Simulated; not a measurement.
Trial structure: [W(O)2F2]+ (intended: bonds W1–O2, W1–O3, W1–F4, W1–F5), every atom displaced at random, sigma 0.30 A.

```xyz
5

W      0.0174     0.0913    -0.1066
O      1.4572    -0.2517    -1.6457
O      0.4185     0.0029     2.1256
F     -0.6617     1.6670    -0.4813
F     -1.2315    -1.5094     0.1079
```
Charge +1, spin multiplicity 2.

Calculation: PBE0-D3(BJ)/def2-TZVP with def2 ECPs, unrestricted.

After 10 energy evaluations the energy has fallen by 149.3 kcal/mol and the intended bonds are there. The end point (C2v): minimum.

Final geometry:
```xyz
5

W     -0.0813     0.0098    -0.0223
O      1.3414    -0.3043    -0.9561
O      0.7083     0.0581     1.5172
F     -0.7585     1.6259    -0.4325
F     -1.2100    -1.3893    -0.1064
```

At the end point <S²> = 0.82. Spin–orbit coupling is left out, which matters for heavy atoms. The multiplicity was held at 2; other spin states were not compared, and one may lie lower. Bonds are judged by distance (1.2 times the sum of covalent radii, 1.32 for bridging hydrogen, 1.5 where pieces are held stiffly; atoms across a flat four-ring of two O, N, S or halogen bridges, and doubly bridged s-block atoms, are not joined).
